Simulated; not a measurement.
Reaction (formal exchange of groups at a B–C bond): `BCB(C)F` + `BC=C` → `C=CBB(C)F` + `BC`

Program: an electronic-structure code. Geometries: PBE0-D4/def2-TZVP. ΔE: electronic, gas phase. CCSD(T)/CBS is the MP2 limit (def2-TZVPP, def2-QZVPP) plus CCSD(T) − MP2 in def2-TZVPP, frozen cores. This one scheme is used for every species. DFT in def2-TZVPP. One conformer a species, not always the lowest.

```
         level  ΔE (eV)
       ωB97X-V     0.48
       ωB97M-V     0.53
MP2/def2-QZVPP     0.56
CCSD/CBS(def2)     0.50
```

Question: What does CCSD(T)/CBS give? (Best estimate.)

Answer: Computed: +0.51 eV. The listed levels differ from it by -0.03, 0.02, 0.05, -0.01 eV.

Largest T1 diagnostic among the species: 0.012.

CCSD(T)/CBS has its own doubt, a few kJ/mol and more with outer-core shells, so smaller differences from it don't rank the levels.

Wall times of runs on species here: CCSD(T)/def2-TZVPP single point (4 runs), 7 s to 5 min each. They ran on 2 to 4 threads of Arm Neoverse V1 (where recorded). Some shared hosts; development build.
